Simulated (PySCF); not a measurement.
**Si 2p3/2 core levels and what the atom is bonded to**

Gas-phase molecules, one conformer each, relaxed by PBE0-D3(BJ)/def2-SVP with no frequency check. Core levels by delta-SCF with SCAN, pcX-2 on the ionised atom and pcseg-1 elsewhere, spin-free X2C (2p3/2 is the spin-free 2p value less a third of a first-order spin-orbit splitting); energies from the vacuum level.

```
              structure (SMILES)            Si bonded to  mean electronegativity of these (Pauling)  Si 2p3/2 (eV)
         C[Si]([SiH3])(P)B[SiH3]  1 B + 1 C + 1 P + 1 Si                                       2.17         106.00
    [GeH3][O][SiH]([GeH3])[GeH3]        2 Ge + 1 O + 1 H                                       2.42              ?
          C[SiH](N[SiH3])N[SiH3]         1 C + 2 N + 1 H                                       2.71         106.77
                  F[SiH2]N[SiH3]         1 F + 1 N + 2 H                                       2.85         108.14
[OH][Al]([OH])[O][SiH](F)S[SiH3]   1 F + 1 O + 1 S + 1 H                                       3.05         108.65
                    C[Si](O)(F)F         1 C + 2 F + 1 O                                       3.49         109.24
             F[Si](F)(Cl)N[SiH3]        1 Cl + 2 F + 1 N                                       3.54         109.97
```

Problem. Fit a straight line to the complete rows and predict the core level of Si in [GeH3][O][SiH]([GeH3])[GeH3], bonded to 2 Ge + 1 O + 1 H.

Solution. E = 99.777 + 2.813·χ (6 points, rms 0.36 eV, correlation 0.964). At 2.42 this gives 106.58 eV; the calculation itself gave 106.79 eV, so the fit is off by 0.21.

For scale, for [GeH3][O][SiH]([GeH3])[GeH3]: hardware: 1 thread of AMD EPYC 7R43 64-Core (x86_64), shared host; wall time 24 s, peak memory 0.68 GiB, launched as `OMP_NUM_THREADS=1 python cluster_run.py task.json out`.
